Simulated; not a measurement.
Single points on CuCp(CO) (C₆H₅CuO).

```yaml
crystal:
  periodic: [false, false, false]
  atoms:
    - {symbol: Cu, position_ang: [0.004834, 0.003975, -1.052545]}
    - {symbol: C, position_ang: [0.998267, 0.692273, 0.787315]}
    - {symbol: C, position_ang: [0.968461, -0.742042, 0.780688]}
    - {symbol: C, position_ang: [-0.404864, -1.156883, 0.772714]}
    - {symbol: C, position_ang: [-1.223803, 0.021020, 0.774388]}
    - {symbol: C, position_ang: [-0.356637, 1.163858, 0.783410]}
    - {symbol: H, position_ang: [1.898860, 1.318390, 0.803831]}
    - {symbol: H, position_ang: [1.842239, -1.405194, 0.791304]}
    - {symbol: H, position_ang: [-0.765445, -2.192906, 0.776109]}
    - {symbol: H, position_ang: [-2.320538, 0.043795, 0.779218]}
    - {symbol: H, position_ang: [-0.673916, 2.213873, 0.796361]}
    - {symbol: C, position_ang: [0.013178, 0.015047, -2.818146]}
    - {symbol: O, position_ang: [0.019353, 0.024764, -3.974637]}
basis:
  gaussian: {orbitals: def2-TZVP, initial_orbitals: start.molden}
hamiltonian: {xc: {name: CAM-B3LYP}, dispersion: d4}
scf: {omitted_lower_state_checks: [starts]}
output: {orbitals: {seedname: orbitals}}
```

The file start.molden holds the orbitals of an earlier run on this structure, at another level or in another basis.

```sh
$ dft run in.yaml --threads 4 --pin off --events-out ev --progress --plain --max-ram 4787MiB
```

Output, abridged:

```
Functional definition: CAM-B3LYP
1993 factors; their error is unknown
453 factors; integrals over basis functions are off by at most 2.4e-5 eV
mean field evaluation 1: about -52993.0664 eV, gradient 8.8e0 eV
mean field evaluation 2: about -52993.1966 eV, gradient 1.4e-1 eV
mean field evaluation 4: about -52993.2142 eV, gradient 1.2e-3 eV
mean field -52993.21416848 eV, -1947.4647006009 hartree, gradient 2.2e-5 eV, S^2 0.000000; 0 other end points of the search recorded, 0 dependent functions left out
reference -52993.21431421 eV, -1947.4647059563 hartree; 39, 39 occupied and 253, 253 virtual orbitals, 1993 factors
Total energy: -52993.52445732 eV, -1947.4761035053 hartree
Checks for a lower state left out: starts
```

It took 20 s on 4 threads of Intel Xeon on a shared host, peak host memory 1.3 GiB.

The first input with `hamiltonian: {xc: {name: revPBE}, dispersion: d4}`, `output: {forces: true, orbitals: {seedname: orbitals}}` (abridged; 11 s):

```
Functional definition: revPBE
mean field -52990.15034183 eV, -1947.3521070483 hartree, gradient 2.2e-5 eV, S^2 0.000000
Total energy: -52991.24727534 eV, -1947.3924186112 hartree
Atom 0 force    -0.000709    -0.000333    -0.075315 eV/Å
Atom 1 force     0.244091     0.169438     0.049771 eV/Å
Atom 2 force     0.236888    -0.180176     0.047789 eV/Å
Atom 3 force    -0.097618    -0.281668     0.045354 eV/Å
Atom 4 force    -0.297832     0.006115     0.045984 eV/Å
Atom 5 force    -0.086023     0.284606     0.048596 eV/Å
Atom 6 force    -0.285988    -0.198771    -0.017699 eV/Å
Atom 7 force    -0.277465     0.210863    -0.015798 eV/Å
Atom 8 force     0.114434     0.329277    -0.013552 eV/Å
Atom 9 force     0.348434    -0.007239    -0.014014 eV/Å
Atom 10 force     0.100850    -0.333433    -0.016589 eV/Å
Atom 11 force     0.002566     0.005074    -0.238245 eV/Å
Atom 12 force    -0.001629    -0.003753     0.153717 eV/Å
Dipole moment:    -0.000288    -0.000516     0.043815 e Å
Checks for a lower state left out: starts
```

The first input with `gaussian: {orbitals: def2-TZVPD, initial_orbitals: start.molden}`, `hamiltonian: {xc: {name: revPBE}, dispersion: d4}` (abridged; 21 s):

```
Functional definition: revPBE
mean field -52990.21870544 eV, -1947.3546193647 hartree, gradient 1.9e-5 eV, S^2 0.000000
Total energy: -52991.31566111 eV, -1947.3949317418 hartree
Checks for a lower state left out: starts
```

First input, but with `gaussian: {orbitals: def2-SVP, initial_orbitals: start.molden}`, `hamiltonian: {xc: pbe0, dispersion: d4}` (abridged; 6 s):

```
Functional definition: PBE0
mean field -52962.73895882 eV, -1946.3447573027 hartree, gradient 1.9e-5 eV, S^2 0.000000
Total energy: -52963.04399280 eV, -1946.3559670949 hartree
Checks for a lower state left out: starts
```

As the first input, with `gaussian: {orbitals: def2-TZVPD, initial_orbitals: start.molden}`, `hamiltonian: {xc: pbe0, dispersion: d4}` (abridged; 28 s):

```
Functional definition: PBE0
mean field -52978.41133824 eV, -1946.9207066232 hartree, gradient 1.2e-5 eV, S^2 0.000000
Total energy: -52978.71638669 eV, -1946.9319169470 hartree
Checks for a lower state left out: starts
```

As the first input, with `hamiltonian: {xc: hf}` (abridged; 13 s):

```
Functional definition: HF
mean field -52898.80701902 eV, -1943.9953018498 hartree, gradient 1.3e-5 eV, S^2 0.000000
Total energy: -52898.80701902 eV, -1943.9953018498 hartree
Checks for a lower state left out: starts
```

As the first input, with `gaussian: {orbitals: def2-SVP, initial_orbitals: start.molden}`, `correlation: {method: ccsd_t, frozen_orbitals: {C: 1, Cu: 9, H: 0, O: 1}}` and without the key `hamiltonian` (abridged; 1.7 min):

```
Functional definition: HF
mean field -52883.21541518 eV, -1943.4223209769 hartree, gradient 3.7e-6 eV, S^2 0.000000
16 core orbitals not correlated: weight in the atoms' cores, before any rotation towards them, 1.000 or more for the frozen orbitals, at most 0.000 for the correlated occupied ones
second order -36.51182107 eV of doubles, -0.00000000 eV of singles
cycle   1  -33.48664069 eV  change     3.0e0 eV  update   3.0e-1
cycle   2  -35.18436761 eV  change    -1.7e0 eV  update   2.4e-1
cycle   3  -35.62485061 eV  change   -4.4e-1 eV  update   7.0e-2
cycle   4  -35.70830946 eV  change   -8.3e-2 eV  update   2.9e-2
cycle   5  -35.67910646 eV  change    2.9e-2 eV  update   1.1e-2
cycle   6  -35.67098428 eV  change    8.1e-3 eV  update   5.0e-3
cycle   7  -35.67175556 eV  change   -7.7e-4 eV  update   2.5e-3
cycle   8  -35.67022492 eV  change    1.5e-3 eV  update   9.8e-4
cycle   9  -35.66940835 eV  change    8.2e-4 eV  update   4.0e-4
cycle  10  -35.66983597 eV  change   -4.3e-4 eV  update   1.3e-4
cycle  11  -35.66983216 eV  change    3.8e-6 eV  update   6.2e-5
cycle  12  -35.66972781 eV  change    1.0e-4 eV  update   2.1e-5
cycle  13  -35.66974208 eV  change   -1.4e-5 eV  update   1.5e-5
perturbative correction -1.85536638 eV, -0.0681834568 hartree
Total energy: -52920.74052363 eV, -1944.8013432773 hartree
Checks for a lower state left out: starts
```

Geometry: PBE-D4/def2-SVP.

Correlated methods freeze 16 core orbitals.
